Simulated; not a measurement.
`F[C@H]1N[Si@@H]1[AlH2]` + HBr → `[AlH2][Br]` + `FC1N[SiH2]1`  (cleavage of the Al–Si bond)

Calculated with an electronic-structure code (gas phase, PBE0-D4/def2-TZVP geometries, no zero-point term in ΔE). CCSD(T)/CBS is the MP2 limit (def2-TZVPP, def2-QZVPP) plus CCSD(T) − MP2 in def2-TZVPP, frozen cores. Functionals use def2-TZVPP. For Br outer-core shells are correlated without core-valence functions, which leaves a few kJ/mol of doubt a bond. Scalar relativity is left out up to krypton.

`F[C@H]1N[Si@@H]1[AlH2]`:

```xyz
10

F    -0.674   -2.640    0.517
C    -0.667   -1.266    0.494
N     0.214   -0.665    1.420
Si    0.781   -0.287   -0.196
Al    0.212    1.845   -1.220
H    -1.697   -0.915    0.439
H    -0.151   -0.072    2.149
H     2.010   -1.049   -0.533
H     0.982    2.413   -2.484
H    -1.010    2.635   -0.586
```

HBr:

Cartesian coordinates in Å:
```
Br 0.481 0.088 -0.515
H -0.481 -0.088 0.515
```

`[AlH2][Br]`:

Cartesian coordinates in Å:
```
Al -0.040 -0.180 0.076
Br 0.409 1.857 -0.784
H -0.098 -1.397 -0.923
H -0.271 -0.280 1.631
```

`FC1N[SiH2]1`:

Z-matrix (Å, degrees):
```
C
N 1 1.422
Si 1 1.850 2 61.2
F 1 1.380 2 114.9 3 116.1
H 1 1.091 2 118.4 3 -114.4
H 2 1.006 1 124.7 3 143.5
H 3 1.478 1 123.7 2 97.3
H 3 1.483 1 120.1 2 -105.1
```

```
 level  ΔE (kJ/mol)
B97M-V       -151.5
r2SCAN       -154.2
```

What does CCSD(T)/CBS give? (Best estimate.)

Computed: -159.4 kJ/mol. The listed levels differ from it by 7.9, 5.2 kJ/mol.

What do rigid-rotor, harmonic-oscillator terms from PBE0-D4/def2-TZVP frequencies (298.15 K, 1 bar) make of the CCSD(T)/CBS value? (Estimate.)

Computed: ΔZPE = +5.9 kJ/mol, ΔH = -157.3 kJ/mol, ΔS = 3 J/(mol·K), ΔG = -158.1 kJ/mol.

Largest T1 diagnostic among the species: 0.015.

In def2-TZVPP, CCSD(T) changes the Hartree–Fock value by +32.8 kJ/mol (the triples alone add +5.2 kJ/mol) and MP2 changes it by +21.4 kJ/mol. Leaving LDA and LC-ωPBE aside and taking each functional with its dispersion term where it has one, the values, not all of them listed here, spread over 34.3 kJ/mol, from BHLYP-D4 to revPBE-D4. From PBE to PBE0 (25 % exact exchange), in def2-TZVPP and without D4, ΔE moves by −11.9 kJ/mol.

CCSD(T)/CBS has its own doubt, a few kJ/mol and more with outer-core shells, so smaller differences from it don't rank the levels.

Wall-clock times of runs on species here (2 to 10 atoms): revPBE-D4/def2-TZVPP single point (4 runs), 0.59 to 2.6 s each; BHLYP-D4/def2-TZVPP single point (4 runs), 0.4 to 3.7 s each; PBE0-D4/def2-TZVPP single point (4 runs), 0.5 to 3.7 s each; B97M-V/def2-TZVPP single point (4 runs), 1.4 to 11 s each; PBE0-D4/def2-TZVP relaxation (4 runs), 2.5 to 71 s each; PBE0-D4/def2-TZVP vibrational analysis (4 runs), 3.5 s to 2.8 min each. They ran on 2 to 4 threads of AMD EPYC 7R13 or Arm Neoverse V1 (where recorded). Some hosts were shared, and the program was a development build.
